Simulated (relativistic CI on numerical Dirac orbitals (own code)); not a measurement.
Method of calculation: Dirac-Coulomb-Breit CI, separate exchange-only KLI orbitals for each configuration, model QED (radiative potential, 1s self-energy scaled to tabulated hydrogen-like ionisation energies up to Z = 110 and extrapolated), unscaled Slater integrals (own radial code, finite nucleus).

The strongest absorption lines from the ground level of an ion, among the configurations computed and to levels below about 537 eV (vacuum wavelength in nm, gf): 2.3402 (0.061), 2.5086 (0.52), 2.5262 (0.26), 2.5338 (1.3), 2.5366 (1.8), 2.5393 (1.4), 2.5948 (1), 2.6000 (2).

Task: Which ion is it?
A. Cn62+
B. Cn64+
C. Ts69+
D. Bh59+

Result: B. Cn64+ has 48 electrons and the ground level 4s²4p⁶4d¹⁰4f² ³H4; the strongest line goes to 4s²4p⁶4d⁹4f³ ³H°4. The pattern of lines fixes the number of electrons, and along that sequence the line energies rise steadily with the charge (about as its square where n changes within one kind of shell, about linearly where n is kept but much faster in heavy ions where fine structure, which grows about as Z⁴, sets the gap, and irregularly where shells cross), which fixes Z. Configurations outside the model, such as inner-shell arrays, can give stronger lines. At this charge energies of transitions that change n are usually good to better than 1 %, and those within a shell (Δn = 0) to a few per cent.

LS names give the leading component of a level, which can be under half, so a name can repeat, a term be missing and a line seem to break the LS rules.

Timing: the run behind this took 2.6 s (wall time) on one thread (processor not recorded).
